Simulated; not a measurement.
Values are calculated unless marked as measured or tabulated.
Problem. Pu10+, 84 electrons, occupied as [Hg] 5f2 6p2 (the NIST ground configuration). Level of theory: Dirac Kohn-Sham, BLYP, spin-unpolarised, spherical densities, finite nucleus; open shells fill j = l - 1/2 first; Fermi nuclear charge, rms radius 5.8948 fm (a radial shooting solver on a logarithmic mesh with Libxc functionals). Some entries of the table are withheld. Estimate them.

| orbital | occ. | eigenvalue (hartree) | <1/r> (bohr^-1) |
|---|---|---|---|
| 1s1/2 | 2 | -4484.531 | (1) |
| 2s1/2 | 2 | -848.9754 | 32.34 |
| 2p1/2 | 2 | (2) | 32.35 |
| 2p3/2 | 4 | (3) | 23.37 |
| 3s1/2 | 2 | -219.9230 | 11.75 |
| 3p1/2 | 2 | -206.7135 | 11.66 |
| 3p3/2 | 4 | -170.4238 | 9.288 |
| 3d3/2 | 4 | -149.2763 | 9.192 |
| 3d5/2 | 6 | -141.9997 | 8.722 |
| 4s1/2 | 2 | -60.78791 | 5.041 |
| 4p1/2 | 2 | -54.75160 | 4.935 |
| 4p3/2 | 4 | -45.17800 | 4.118 |
| 4d3/2 | 4 | -35.51078 | 3.941 |
| 4d5/2 | 6 | -33.76062 | 3.776 |
| 4f5/2 | 6 | -21.04582 | 3.519 |
| 4f7/2 | 8 | -20.58050 | 3.457 |
| 5s1/2 | 2 | -17.77900 | 2.263 |
| 5p1/2 | 2 | (4) | 2.155 |
| 5p3/2 | 4 | (5) | 1.854 |
| 5d3/2 | 4 | -9.44091 | 1.649 |
| 5d5/2 | 6 | -9.07680 | 1.589 |
| 6s1/2 | 2 | -6.64142 | 1.053 |
| 6p1/2 | 2 | -5.81153 | 0.9774 |
| 6p3/2 | 0 | -5.23519 | 0.8704 |
| 5f5/2 | 2 | -5.13481 | 1.214 |
| 5f7/2 | 0 | -5.07473 | 1.195 |
| 6d3/2 | 0 | -4.06467 | 0.7459 |
| 6d5/2 | 0 | -3.97922 | 0.7278 |
| 7s1/2 | 0 | -3.49734 | 0.5834 |

Solution. 
(1) 1s1/2 <1/r> (bohr^-1): 127.3
(2) 2p1/2 eigenvalue (hartree): -820.4651
(3) 2p3/2 eigenvalue (hartree): -663.8486
(4) 5p1/2 eigenvalue (hartree): -15.37672
(5) 5p3/2 eigenvalue (hartree): -13.01165

Cost: the calculation behind this needed 0.2 s of wall time on one thread (processor not recorded).
